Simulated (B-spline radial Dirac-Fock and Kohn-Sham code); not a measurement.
## Compton profile of Md⁴⁷⁺

System: mendelevium as Md⁴⁷⁺, configuration [Kr] 4d10 4f8.

The run's input, task.json:

```json
{"items": [{
  "Z": 101,
  "q": 47,
  "cfg": [[1, 0, 2], [2, 0, 2], [2, 1, 6], [3, 0, 2], [3, 1, 6], [3, 2, 10], [4, 0, 2], [4, 1, 6], [4, 2, 10], [4, 3, 8]],
  "A": 258,
  "rrms": 5.8921,
  "do": ["scatter"],
  "s": [0.0, 0.04, 0.05, 0.06, 0.07, 0.09, 0.11, 0.13, 0.16, 0.19, 0.23, 0.28, 0.34, 0.41, 0.49, 0.59, 0.72, 0.87, 1.05, 1.27, 1.53, 1.85, 2.24],
  "pz": [0, 0.1, 0.14, 0.2, 0.29, 0.41, 0.59, 0.84, 1.2, 1.7, 2.4, 3.5, 4.9, 7.0, 10.0, 14.0, 20.0, 29.0, 41.0, 59.0, 84.0],
  "hv_scatter": [2000, 5000, 8047.8, 30000, 50000, 100000, 500000, 1000000]
}]}
```

Launch: `python xray_run.py task.json out`

The computed values come from a B-spline atomic structure program: the impulse approximation on configuration-average Dirac-Fock orbitals. pz is in atomic units of momentum; subshell profiles are per electron, for a selection of subshells; open shells are spread over both j values by their weights.

| pz | J total | J 2s1/2 | J 3p3/2 | J 4p1/2 | J 4f7/2 |
| --- | --- | --- | --- | --- | --- |
| 0 | 1.976 | 0.0230 | 0.0334 | 0.0585 | 0.0363 |
| 0.84 | 1.969 | 0.0230 | 0.0334 | 0.0585 | 0.0363 |
| 1.2 | 1.961 | 0.0230 | 0.0334 | 0.0584 | 0.0363 |
| 1.7 | 1.946 | 0.0229 | 0.0334 | 0.0582 | 0.0363 |
| 2.4 | 1.914 | 0.0227 | 0.0333 | 0.0575 | 0.0363 |
| 3.5 | 1.839 | 0.0224 | 0.0331 | 0.0546 | 0.0363 |
| 4.9 | 1.699 | 0.0218 | 0.0324 | 0.0469 | 0.0361 |
| 7 | 1.416 | 0.0206 | 0.0301 | 0.0301 | 0.0344 |
| 10 | 0.9966 | 0.0184 | 0.0240 | 0.0109 | 0.0274 |
| 14 | 0.6180 | 0.0150 | 0.0140 | 0.00476 | 0.0148 |
| 20 | 0.3388 | 0.00977 | 0.00428 | 0.00384 | 0.00415 |
| 29 | 0.1576 | 0.00418 | 0.00152 | 0.000837 | 0.000531 |
| 41 | 0.06787 | 0.00117 | 0.00132 | 0.000269 | 4.25e-05 |
| 59 | 0.02548 | 0.000536 | 0.000537 | 0.000206 | 1.81e-06 |
| 84 | 0.009784 | 0.000487 | 0.000116 | 7.62e-05 | < 1e-6 |

J(0) = 1.976. The 4d5/2 subshell gives the largest part, 15 %.

Mean momentum ⟨p⟩ by subshell (a.u.): 1s1/2 135, 2s1/2 47.9, 2p1/2 61.5, 2p3/2 46.2, 3s1/2 23.4, 3p1/2 27.7, 3p3/2 23.2, 3d3/2 27.8, 3d5/2 26.5, 4s1/2 13.1, 4p1/2 14.8, 4p3/2 13.1, 4d3/2 14.8, 4d5/2 14.3, 4f5/2 16.0, 4f7/2 15.8.
